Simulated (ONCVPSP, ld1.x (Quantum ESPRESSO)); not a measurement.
# Pseudopotentials across the periodic table

Generated with ld1.x 7.5 (TM, RRKJ, ultrasoft, PAW), atompaw 4.2 or ONCVPSP 4.0.1. The cutoff is in Ry: for ld1.x and atompaw files where the sum of valence levels is converged to 10 mRy in a Bessel basis, for ONCV files where the hardest occupied wave has 1 mHa per electron of residual kinetic energy. The error is the largest all-electron minus pseudo excitation energy over each file’s own test configurations (ionisations up to +4, promotions, holes and added fractions of an electron), all of which were solved. The labels leave out finer settings (local radius, basis sizes, second energies), which also bear on the numbers. Spin-polarised tests are not counted. The rows are a selection from randomly drawn settings: files with unsolved tests, undetermined cutoffs or missed reference levels are left out.

A true bound ghost makes a file unfit for plane-wave use even where its test errors are small: the radial tests pick states by their node count and pass the ghost by.

| element | potential | cutoff (Ry) | largest error (meV) | bound ghosts |
| --- | --- | --- | --- | --- |
| B | ONCV, PBE, scalar-relativistic, rc 1.06/2.08/1.76 (spd), local smoothed, core correction yes, reference 2s2 2p1, qcut 4.4/5.7/5.7, projectors 2/2/2 | 24 | +73 | none |
| Al | TM, PBE, non-relativistic, rc 1.75/1.85/1.95 (spd), local smoothed, core correction yes, reference 3s1 3p2 | 10 | +17 | none |
| Ti | ONCV, LDA (Perdew-Wang 92), scalar-relativistic, rc 1.85/1.70/2.30 (spd), local smoothed, core correction yes, reference 3s2 3p6 3d2 4s2, qcut 5.7/7.5/5.8, projectors 3/3/1 | 38 | +208 | none |
| Ga | ONCV, PBE, scalar-relativistic, rc 1.55/2.35/1.95 (spd), local smoothed, core correction yes, reference 4s2 4p1, qcut 3.9/3.3/5.7, projectors 2/2/2 | 14 | -179 | d |
| As | ONCV, PBE, scalar-relativistic, rc 1.60/2.26/1.00 (spd), local d, core correction yes, reference 3d10 4s2 4p3, qcut 3.7/4/18.7, projectors 2/1/0 | 258 | -73 | s, p |
| Se | ONCV, PBEsol, scalar-relativistic, rc 1.15/0.95/1.05 (spd), local smoothed, core correction yes, reference 3s2 3p6 3d10 4s2 4p3, qcut 11.9/17.4/17.5, projectors 2/3/1 | 235 | -4.2 | none |
| Tc | ONCV, PW91, fully relativistic, rc 1.80/1.60/2.25 (spd), local smoothed, core correction yes, reference 4s2 4p6 4d5 5s2, qcut 5.6/7.1/7.7, projectors 2/2/2 | 37 | -465 | none |
| Po | TM, LDA (PZ), scalar-relativistic, rc 1.50/1.85/1.45 (spd), local s, core correction no, reference 5d10 6s2 6p4 | 70 | -104 | none |

Problem. Fill in the row for Se: ONCV, LDA (Perdew-Zunger), scalar-relativistic, rc 1.15/1.15/0.60/0.95 (spdf), local d, core correction yes, reference 3s2 3p6 3d10 4s2 4p3.75, qcut 12.8/10.3/22.2/12.2, projectors 2/2/0/2.

Solution. cutoff 451 Ry, largest error -5.0 meV, bound ghosts: none.

Problem. Fill in the row for Nb: ONCV, PBE, scalar-relativistic, rc 1.85/1.35/2.95 (spd), local smoothed, core correction yes, reference 4s2 4p6 4d4.5 5s0.5, qcut 5.9/7.3/6, projectors 2/1/2.

Solution. cutoff 48 Ry, largest error -343 meV, bound ghosts: none.

Time and hardware: 10 timed runs behind this took 1.4 to 10 s of wall time each (median 4 s), on one thread (processor not recorded).
